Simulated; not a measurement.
A short molecular-dynamics run on CH3ClF2OSW (`C[O][W]([F])([F])(=[S])[Cl]`).

```yaml
crystal:
  periodic: [false, false, false]
  atoms:
    - {symbol: C, position_ang: [0.414607, -1.726091, 0.084868]}
    - {symbol: O, position_ang: [-0.253546, -0.524299, 0.324933]}
    - {symbol: W, position_ang: [-0.431399, 1.262246, -0.034623]}
    - {symbol: F, position_ang: [-1.979260, 0.892559, -1.005338]}
    - {symbol: F, position_ang: [-0.303886, 2.733362, -1.162442]}
    - {symbol: S, position_ang: [-1.008711, 2.090538, 1.810666]}
    - {symbol: Cl, position_ang: [1.875188, 1.324190, -0.094741]}
    - {symbol: H, position_ang: [1.480323, -1.515839, -0.054279]}
    - {symbol: H, position_ang: [0.276518, -2.383149, 0.945409]}
    - {symbol: H, position_ang: [0.013264, -2.204818, -0.811554]}
basis:
  gaussian: {orbitals: def2-SVP}
hamiltonian: {xc: {name: BLYP}}
md: {timestep: 1 fs, n_steps: 20, ensemble: nvt_langevin, temperature: 1000, initial_velocities: maxwell_boltzmann, friction: 0.01, seed: 967}
```

```sh
$ dft run in.yaml --threads 4 --pin off --events-out ev --progress --plain --max-ram 11315MiB
```

```json
{"step": "0", "time (fs)": "0.0", "potential energy (eV)": "-33741.4556", "kinetic (eV)": "1.1633", "T (K)": "900", "conserved (eV)": "–"}
{"step": "1", "time (fs)": "1.0", "potential energy (eV)": "-33741.4324", "kinetic (eV)": "1.0826", "T (K)": "838", "conserved (eV)": "–"}
{"step": "2", "time (fs)": "2.0", "potential energy (eV)": "-33741.3061", "kinetic (eV)": "0.9799", "T (K)": "758", "conserved (eV)": "–"}
{"step": "3", "time (fs)": "3.0", "potential energy (eV)": "-33741.1806", "kinetic (eV)": "0.9709", "T (K)": "751", "conserved (eV)": "–"}
{"step": "4", "time (fs)": "4.0", "potential energy (eV)": "-33741.1135", "kinetic (eV)": "0.8706", "T (K)": "674", "conserved (eV)": "–"}
{"step": "5", "time (fs)": "5.0", "potential energy (eV)": "-33741.0987", "kinetic (eV)": "0.8540", "T (K)": "661", "conserved (eV)": "–"}
{"step": "6", "time (fs)": "6.0", "potential energy (eV)": "-33741.0966", "kinetic (eV)": "0.8156", "T (K)": "631", "conserved (eV)": "–"}
{"step": "7", "time (fs)": "7.0", "potential energy (eV)": "-33741.0292", "kinetic (eV)": "0.7191", "T (K)": "556", "conserved (eV)": "–"}
{"step": "8", "time (fs)": "8.0", "potential energy (eV)": "-33740.9074", "kinetic (eV)": "0.5907", "T (K)": "457", "conserved (eV)": "–"}
{"step": "9", "time (fs)": "9.0", "potential energy (eV)": "-33740.8830", "kinetic (eV)": "0.6066", "T (K)": "469", "conserved (eV)": "–"}
{"step": "10", "time (fs)": "10.0", "potential energy (eV)": "-33740.9783", "kinetic (eV)": "0.6507", "T (K)": "503", "conserved (eV)": "–"}
{"step": "11", "time (fs)": "11.0", "potential energy (eV)": "-33741.0892", "kinetic (eV)": "0.7455", "T (K)": "577", "conserved (eV)": "–"}
{"step": "12", "time (fs)": "12.0", "potential energy (eV)": "-33741.1354", "kinetic (eV)": "0.7054", "T (K)": "546", "conserved (eV)": "–"}
{"step": "13", "time (fs)": "13.0", "potential energy (eV)": "-33741.1138", "kinetic (eV)": "0.6887", "T (K)": "533", "conserved (eV)": "–"}
{"step": "14", "time (fs)": "14.0", "potential energy (eV)": "-33741.0680", "kinetic (eV)": "0.5394", "T (K)": "417", "conserved (eV)": "–"}
{"step": "15", "time (fs)": "15.0", "potential energy (eV)": "-33741.0408", "kinetic (eV)": "0.5142", "T (K)": "398", "conserved (eV)": "–"}
{"step": "16", "time (fs)": "16.0", "potential energy (eV)": "-33741.0639", "kinetic (eV)": "0.5822", "T (K)": "450", "conserved (eV)": "–"}
{"step": "17", "time (fs)": "17.0", "potential energy (eV)": "-33741.1063", "kinetic (eV)": "0.6209", "T (K)": "480", "conserved (eV)": "–"}
{"step": "18", "time (fs)": "18.0", "potential energy (eV)": "-33741.1212", "kinetic (eV)": "0.6255", "T (K)": "484", "conserved (eV)": "–"}
{"step": "19", "time (fs)": "19.0", "potential energy (eV)": "-33741.0800", "kinetic (eV)": "0.4990", "T (K)": "386", "conserved (eV)": "–"}
{"step": "20", "time (fs)": "20.0", "potential energy (eV)": "-33741.0500", "kinetic (eV)": "0.5571", "T (K)": "431", "conserved (eV)": "–"}
```

Velocities are drawn at the set temperature; a run this short doesn't reach equilibrium.

Frames (Å, forces in eV/Å):

```xyz
10
time=0.0 fs
C     0.415   -1.726    0.085   -0.076   -0.072    0.048
O    -0.254   -0.524    0.325   -0.092   -0.932    0.388
W    -0.431    1.262   -0.035    0.264    0.263   -0.355
F    -1.979    0.893   -1.005   -1.010   -0.239   -0.604
F    -0.304    2.733   -1.162    0.044    0.997   -0.735
S    -1.009    2.091    1.811   -0.453    0.626    1.387
Cl    1.875    1.324   -0.095    0.961    0.027   -0.004
H     1.480   -1.516   -0.054    0.574    0.066   -0.079
H     0.277   -2.383    0.945   -0.036   -0.418    0.440
H     0.013   -2.205   -0.812   -0.175   -0.317   -0.484
10
time=1.0 fs
C     0.388   -1.725    0.078    1.620   -0.566    0.708
O    -0.252   -0.519    0.324   -0.237   -1.201    0.289
W    -0.432    1.262   -0.033    0.540    0.802   -0.595
F    -1.974    0.897   -1.005   -1.137   -0.282   -0.672
F    -0.309    2.742   -1.168    0.052    0.720   -0.517
S    -1.008    2.091    1.810   -0.460    0.631    1.433
Cl    1.883    1.316   -0.096    0.808    0.044   -0.015
H     1.504   -1.513   -0.074   -0.781   -0.162    0.164
H     0.282   -2.385    0.987   -0.025    0.178   -0.562
H     0.034   -2.225   -0.834   -0.380   -0.162   -0.232
10
time=2.0 fs
C     0.363   -1.723    0.072    2.742   -1.038    0.981
O    -0.250   -0.514    0.322   -0.391   -1.413    0.226
W    -0.432    1.261   -0.032    0.798    1.341   -0.816
F    -1.969    0.901   -1.004   -1.262   -0.327   -0.738
F    -0.315    2.751   -1.174    0.066    0.448   -0.302
S    -1.006    2.092    1.810   -0.464    0.628    1.463
Cl    1.891    1.309   -0.098    0.660    0.061   -0.027
H     1.518   -1.509   -0.095   -1.558   -0.288    0.347
H     0.287   -2.385    1.019   -0.073    0.537   -1.263
H     0.054   -2.241   -0.859   -0.517    0.050    0.130
10
time=3.0 fs
C     0.340   -1.721    0.066    3.278   -1.489    0.885
O    -0.250   -0.511    0.318   -0.566   -1.508    0.198
W    -0.432    1.260   -0.031    1.034    1.852   -1.041
F    -1.964    0.904   -1.003   -1.379   -0.366   -0.797
F    -0.323    2.761   -1.180    0.085    0.169   -0.078
S    -1.004    2.091    1.810   -0.467    0.623    1.487
Cl    1.899    1.300   -0.099    0.515    0.079   -0.039
H     1.512   -1.507   -0.110   -1.773   -0.336    0.450
H     0.285   -2.380    1.038   -0.133    0.670   -1.643
H     0.067   -2.255   -0.887   -0.595    0.307    0.580
10
time=4.0 fs
C     0.321   -1.722    0.061    3.349   -1.853    0.649
O    -0.249   -0.509    0.316   -0.764   -1.441    0.171
W    -0.432    1.258   -0.030    1.288    2.274   -1.209
F    -1.960    0.908   -1.003   -1.512   -0.409   -0.867
F    -0.331    2.771   -1.186    0.108   -0.104    0.141
S    -1.002    2.091    1.812   -0.463    0.611    1.487
Cl    1.908    1.292   -0.102    0.369    0.097   -0.050
H     1.482   -1.511   -0.119   -1.527   -0.314    0.462
H     0.278   -2.369    1.045   -0.187    0.607   -1.759
H     0.074   -2.269   -0.913   -0.661    0.532    0.975
10
time=5.0 fs
C     0.306   -1.725    0.056    3.042   -1.942    0.437
O    -0.248   -0.509    0.315   -0.960   -1.292    0.143
W    -0.433    1.257   -0.029    1.552    2.594   -1.341
F    -1.955    0.912   -1.001   -1.653   -0.452   -0.943
F    -0.338    2.781   -1.194    0.132   -0.362    0.349
S    -1.000    2.090    1.813   -0.458    0.602    1.485
Cl    1.917    1.285   -0.105    0.232    0.117   -0.059
H     1.436   -1.518   -0.124   -0.864   -0.230    0.399
H     0.271   -2.351    1.040   -0.251    0.359   -1.616
H     0.077   -2.276   -0.929   -0.771    0.607    1.145
10
time=6.0 fs
C     0.294   -1.731    0.052    2.233   -1.711    0.112
O    -0.247   -0.509    0.314   -1.144   -1.096    0.138
W    -0.433    1.256   -0.028    1.797    2.808   -1.442
F    -1.951    0.917   -1.001   -1.786   -0.491   -1.015
F    -0.345    2.790   -1.201    0.157   -0.590    0.539
S    -1.000    2.089    1.814   -0.452    0.594    1.474
Cl    1.925    1.278   -0.108    0.111    0.139   -0.067
H     1.377   -1.528   -0.126    0.327   -0.058    0.243
H     0.266   -2.329    1.019   -0.333   -0.121   -1.077
H     0.077   -2.274   -0.937   -0.910    0.525    1.094
10
time=7.0 fs
C     0.283   -1.739    0.048    0.920   -1.184   -0.458
O    -0.247   -0.510    0.312   -1.286   -0.928    0.168
W    -0.434    1.254   -0.027    2.006    2.969   -1.489
F    -1.948    0.920   -0.999   -1.911   -0.524   -1.083
F    -0.351    2.797   -1.208    0.181   -0.780    0.697
S    -1.000    2.090    1.815   -0.438    0.574    1.439
Cl    1.933    1.272   -0.110    0.012    0.160   -0.073
H     1.318   -1.540   -0.125    1.962    0.193   -0.030
H     0.261   -2.308    0.986   -0.434   -0.836   -0.067
H     0.065   -2.268   -0.936   -1.012    0.356    0.896
10
time=8.0 fs
C     0.273   -1.749    0.043   -0.260   -0.541   -0.905
O    -0.248   -0.512    0.310   -1.377   -0.806    0.200
W    -0.434    1.253   -0.026    2.177    3.095   -1.523
F    -1.945    0.923   -0.998   -2.010   -0.549   -1.136
F    -0.357    2.804   -1.215    0.203   -0.946    0.836
S    -1.000    2.091    1.816   -0.422    0.551    1.398
Cl    1.939    1.267   -0.112   -0.072    0.178   -0.078
H     1.274   -1.550   -0.127    3.331    0.386   -0.309
H     0.252   -2.294    0.956   -0.502   -1.508    0.954
H     0.038   -2.262   -0.928   -1.067    0.140    0.563
10
time=9.0 fs
C     0.261   -1.759    0.036   -0.190    0.169   -0.878
O    -0.248   -0.513    0.307   -1.413   -0.784    0.223
W    -0.434    1.252   -0.026    2.308    3.214   -1.551
F    -1.943    0.925   -0.996   -2.077   -0.563   -1.173
F    -0.362    2.812   -1.221    0.219   -1.102    0.961
S    -1.000    2.092    1.818   -0.400    0.521    1.343
Cl    1.945    1.262   -0.114   -0.154    0.192   -0.081
H     1.261   -1.552   -0.133    3.324    0.287   -0.386
H     0.240   -2.292    0.940   -0.508   -1.815    1.474
H     0.001   -2.258   -0.912   -1.109   -0.119    0.069
10
time=10.0 fs
C     0.250   -1.769    0.029    0.975    0.778   -0.268
O    -0.248   -0.513    0.304   -1.366   -0.882    0.251
W    -0.434    1.252   -0.025    2.403    3.347   -1.575
F    -1.942    0.927   -0.994   -2.114   -0.566   -1.193
F    -0.367    2.819   -1.226    0.231   -1.240    1.067
S    -1.001    2.094    1.820   -0.373    0.482    1.278
Cl    1.952    1.256   -0.117   -0.241    0.202   -0.082
H     1.278   -1.550   -0.144    2.064   -0.079   -0.274
H     0.224   -2.303    0.938   -0.452   -1.652    1.298
H    -0.047   -2.254   -0.892   -1.128   -0.390   -0.501
10
time=11.0 fs
C     0.242   -1.777    0.021    2.119    0.926    0.583
O    -0.249   -0.515    0.302   -1.254   -0.990    0.287
W    -0.433    1.251   -0.025    2.440    3.440   -1.602
F    -1.943    0.927   -0.993   -2.093   -0.557   -1.178
F    -0.370    2.826   -1.230    0.241   -1.360    1.158
S    -1.002    2.096    1.822   -0.341    0.439    1.198
Cl    1.959    1.251   -0.119   -0.333    0.205   -0.078
H     1.310   -1.546   -0.156    0.561   -0.494   -0.134
H     0.203   -2.326    0.948   -0.334   -1.110    0.527
H    -0.108   -2.251   -0.877   -1.005   -0.498   -0.760
10
time=12.0 fs
C     0.235   -1.785    0.014    2.655    0.672    1.119
O    -0.251   -0.516    0.300   -1.116   -1.099    0.323
W    -0.432    1.251   -0.024    2.399    3.489   -1.646
F    -1.945    0.927   -0.992   -2.005   -0.530   -1.125
F    -0.373    2.833   -1.233    0.246   -1.470    1.238
S    -1.003    2.097    1.824   -0.306    0.395    1.111
Cl    1.966    1.247   -0.122   -0.418    0.204   -0.072
H     1.344   -1.541   -0.165   -0.633   -0.841   -0.060
H     0.177   -2.357    0.963   -0.181   -0.474   -0.359
H    -0.176   -2.253   -0.872   -0.641   -0.344   -0.530
10
time=13.0 fs
C     0.231   -1.792    0.007    2.576    0.256    1.246
O    -0.251   -0.518    0.298   -0.975   -1.155    0.360
W    -0.430    1.252   -0.024    2.309    3.497   -1.685
F    -1.947    0.927   -0.991   -1.878   -0.501   -1.045
F    -0.375    2.839   -1.236    0.253   -1.562    1.305
S    -1.004    2.098    1.827   -0.267    0.346    1.011
Cl    1.973    1.244   -0.126   -0.491    0.203   -0.065
H     1.373   -1.543   -0.164   -1.406   -1.058   -0.078
H     0.147   -2.389    0.972   -0.018    0.033   -0.966
H    -0.247   -2.257   -0.871   -0.102   -0.060   -0.083
10
time=14.0 fs
C     0.229   -1.798    0.002    2.052   -0.170    1.102
O    -0.251   -0.521    0.297   -0.836   -1.134    0.389
W    -0.429    1.252   -0.024    2.181    3.460   -1.704
F    -1.952    0.927   -0.991   -1.716   -0.467   -0.944
F    -0.377    2.844   -1.237    0.258   -1.634    1.354
S    -1.005    2.099    1.830   -0.223    0.290    0.894
Cl    1.979    1.243   -0.129   -0.560    0.202   -0.056
H     1.392   -1.555   -0.153   -1.799   -1.137   -0.180
H     0.116   -2.417    0.971    0.122    0.349   -1.247
H    -0.316   -2.262   -0.871    0.520    0.241    0.393
10
time=15.0 fs
C     0.228   -1.804   -0.001    1.314   -0.505    0.873
O    -0.251   -0.525    0.297   -0.728   -0.992    0.423
W    -0.427    1.252   -0.024    2.029    3.336   -1.731
F    -1.957    0.927   -0.992   -1.521   -0.426   -0.825
F    -0.377    2.847   -1.238    0.260   -1.690    1.394
S    -1.006    2.100    1.832   -0.181    0.240    0.784
Cl    1.985    1.241   -0.132   -0.624    0.204   -0.047
H     1.394   -1.576   -0.135   -1.835   -1.109   -0.341
H     0.091   -2.439    0.961    0.206    0.490   -1.250
H    -0.378   -2.266   -0.867    1.080    0.451    0.721
10
time=16.0 fs
C     0.228   -1.810   -0.002    0.389   -0.728    0.635
O    -0.251   -0.530    0.297   -0.645   -0.714    0.480
W    -0.425    1.252   -0.024    1.866    3.112   -1.765
F    -1.963    0.927   -0.993   -1.309   -0.385   -0.692
F    -0.378    2.849   -1.238    0.268   -1.715    1.419
S    -1.007    2.100    1.835   -0.145    0.202    0.691
Cl    1.991    1.239   -0.135   -0.684    0.215   -0.037
H     1.378   -1.608   -0.119   -1.484   -0.989   -0.519
H     0.065   -2.457    0.937    0.264    0.485   -0.976
H    -0.433   -2.263   -0.853    1.480    0.517    0.764
10
time=17.0 fs
C     0.228   -1.816   -0.003   -0.786   -0.793    0.435
O    -0.251   -0.535    0.297   -0.545   -0.444    0.543
W    -0.423    1.253   -0.024    1.686    2.865   -1.770
F    -1.968    0.926   -0.994   -1.098   -0.347   -0.559
F    -0.380    2.849   -1.237    0.286   -1.709    1.422
S    -1.009    2.100    1.838   -0.109    0.165    0.594
Cl    1.997    1.237   -0.137   -0.736    0.231   -0.030
H     1.347   -1.648   -0.107   -0.682   -0.787   -0.721
H     0.042   -2.470    0.906    0.277    0.344   -0.480
H    -0.477   -2.257   -0.826    1.709    0.476    0.567
10
time=18.0 fs
C     0.230   -1.824   -0.004   -2.052   -0.507    0.218
O    -0.251   -0.539    0.298   -0.405   -0.235    0.591
W    -0.420    1.255   -0.024    1.505    2.618   -1.736
F    -1.973    0.926   -0.995   -0.914   -0.317   -0.444
F    -0.384    2.847   -1.236    0.312   -1.680    1.408
S    -1.010    2.100    1.841   -0.071    0.129    0.494
Cl    2.002    1.235   -0.139   -0.773    0.251   -0.028
H     1.311   -1.693   -0.097    0.525   -0.525   -0.936
H     0.023   -2.476    0.867    0.191   -0.030    0.304
H    -0.504   -2.244   -0.794    1.684    0.297    0.128
10
time=19.0 fs
C     0.230   -1.830   -0.006   -3.010    0.044    0.000
O    -0.251   -0.543    0.300   -0.253    0.016    0.628
W    -0.418    1.256   -0.025    1.346    2.333   -1.665
F    -1.977    0.926   -0.995   -0.758   -0.298   -0.345
F    -0.387    2.844   -1.234    0.340   -1.629    1.380
S    -1.010    2.101    1.843   -0.037    0.097    0.397
Cl    2.006    1.233   -0.140   -0.800    0.270   -0.028
H     1.280   -1.743   -0.097    1.773   -0.277   -1.099
H     0.008   -2.477    0.827    0.020   -0.558    1.214
H    -0.512   -2.223   -0.764    1.378    0.002   -0.483
10
time=20.0 fs
C     0.228   -1.835   -0.008   -3.139    0.469    0.092
O    -0.250   -0.550    0.303   -0.103    0.356    0.657
W    -0.415    1.258   -0.026    1.197    2.007   -1.547
F    -1.982    0.925   -0.996   -0.605   -0.279   -0.251
F    -0.390    2.840   -1.232    0.364   -1.561    1.336
S    -1.011    2.103    1.846    0.005    0.051    0.282
Cl    2.009    1.230   -0.142   -0.834    0.284   -0.028
H     1.267   -1.793   -0.112    2.326   -0.116   -1.137
H    -0.004   -2.485    0.801   -0.088   -0.865    1.722
H    -0.508   -2.199   -0.744    0.879   -0.345   -1.126
```

Run time 54 s (4 threads of an Intel Xeon Platinum 8259CL on a shared host); peak host memory 0.24 GiB.
